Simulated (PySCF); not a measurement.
Geometries of 7 isomers of C4H8Si, from PBE0-D3(BJ)/def2-SVP geometry optimisation, gas phase (PySCF). One conformer each, no zero-point energy, no frequencies.

Task: Which is lowest in electronic energy at this level?
A.
```xyz
13
angstrom
C      2.369    1.454    0.170
C      1.683    0.455    0.059
Si     0.608   -1.032   -0.085
C     -0.997   -0.737    0.853
C     -1.785    0.479    0.373
H      2.980    2.334    0.266
H      1.343   -2.207    0.472
H      0.341   -1.273   -1.536
H     -0.735   -0.636    1.920
H     -1.604   -1.656    0.775
H     -2.695    0.635    0.972
H     -2.097    0.369   -0.678
H     -1.182    1.399    0.440
```
B.
```xyz
13
angstrom
C      2.846   -0.980    0.225
C      1.556   -0.321    0.310
C      0.474    0.237    0.380
Si    -1.165    1.050    0.461
C     -2.429    0.093   -0.543
H      3.205   -1.278    1.223
H      2.789   -1.886   -0.398
H      3.601   -0.312   -0.219
H     -1.038    2.446   -0.062
H     -1.593    1.131    1.892
H     -2.129    0.050   -1.601
H     -3.418    0.571   -0.481
H     -2.518   -0.938   -0.168
```
C.
```xyz
13
angstrom
Si    -1.892    0.113    0.524
C     -0.643   -0.103   -0.892
C      0.735    0.078   -0.422
C      1.817    0.785   -0.277
C      1.829   -0.563    0.381
H     -3.272   -0.152    0.013
H     -1.824    1.507    1.055
H     -1.589   -0.847    1.627
H     -0.892    0.618   -1.687
H     -0.783   -1.120   -1.296
H      2.375    1.700   -0.453
H      1.735   -0.644    1.478
H      2.411   -1.390   -0.059
```
D.
```xyz
13
angstrom
C      2.100    0.845    1.021
C      1.968    0.077   -0.067
Si     0.344   -0.373   -0.856
C     -1.204   -0.433    0.176
C     -1.098    0.799   -0.739
H      3.081    1.084    1.446
H      1.236    1.274    1.541
H      2.881   -0.317   -0.532
H      0.457   -1.264   -2.038
H     -1.117   -0.256    1.255
H     -1.988   -1.160   -0.066
H     -1.817    0.868   -1.563
H     -0.931    1.764   -0.247
```
E.
```xyz
13
angstrom
C     -0.810   -1.130    0.076
C      0.518   -1.278    0.185
C      1.412   -0.067    0.098
Si     0.161    1.347   -0.146
C     -1.391    0.246   -0.129
H     -1.477   -1.998    0.136
H      0.961   -2.269    0.335
H      2.022    0.053    1.010
H      2.128   -0.152   -0.738
H      0.182    2.349    0.964
H      0.349    2.081   -1.436
H     -1.968    0.306   -1.068
H     -2.095    0.513    0.678
```
F.
```xyz
13
angstrom
C      1.858    0.315   -0.711
C      1.221    0.273    0.465
C     -0.235    0.356    0.696
C     -1.212    0.508   -0.471
Si    -1.297   -1.163    0.339
H      2.944    0.211   -0.764
H      1.330    0.453   -1.659
H      1.817    0.134    1.374
H     -0.511    0.900    1.608
H     -2.044    1.201   -0.308
H     -0.781    0.602   -1.473
H     -0.629   -2.316   -0.311
H     -2.453   -1.482    1.215
```
G.
```xyz
13
angstrom
C      2.760    0.696   -0.231
C      1.482    0.101    0.128
C      0.422   -0.404    0.435
C     -0.875   -0.959    0.777
Si    -2.278    0.227    0.297
H      3.210    1.217    0.629
H      2.646    1.431   -1.043
H      3.477   -0.068   -0.570
H     -1.040   -1.922    0.263
H     -0.944   -1.166    1.860
H     -3.595   -0.369    0.682
H     -2.104    1.528    1.008
H     -2.261    0.462   -1.177
```

Result: E. That is `C1=CC[SiH2]C1`, 22.5 kcal/mol below the next.

| SMILES | atoms numbered as above | E (Eh) | relative (kcal/mol) | relative (kJ/mol) | dipole (D) |
| --- | --- | --- | --- | --- | --- |
| C1=CC[SiH2]C1 | [CH:1]1=[CH:2][CH2:3][SiH2:4][CH2:5]1 | -446.20753 | 0.0 | 0.0 | 0.35 |
| CC#C[SiH2]C | [CH3:1][C:2]#[C:3][SiH2:4][CH3:5] | -446.17171 | 22.5 | 94.0 | 1.43 |
| C=C[SiH]1CC1 | [CH2:1]=[CH:2][SiH:3]1[CH2:4][CH2:5]1 | -446.15618 | 32.2 | 134.8 | 0.57 |
| C#C[SiH2]CC | [CH:1]#[C:2][SiH2:3][CH2:4][CH3:5] | -446.15516 | 32.9 | 137.5 | 0.83 |
| C=C[C@H]1C[SiH2]1 | [CH2:1]=[CH:2][C@H:3]1[CH2:4][SiH2:5]1 | -446.15334 | 34.0 | 142.3 | 0.71 |
| CC#CC[SiH3] | [CH3:1][C:2]#[C:3][CH2:4][SiH3:5] | -446.15117 | 35.4 | 148.0 | 0.53 |
| [SiH3]CC1=CC1 | [SiH3:1][CH2:2][C:3]1=[CH:4][CH2:5]1 | -446.12543 | 51.5 | 215.6 | 0.90 |

As drawn, the highest has a three-membered ring, which the lowest lacks.

Time and hardware: 7 timed runs behind this (PBE0-D3(BJ)/def2-SVP geometry optimisation; inputs of 13 atoms) took 28 to 70 s of wall time each (median 33 s), on one thread of various Arm Neoverse processors (where recorded). Some hosts were shared with other jobs.
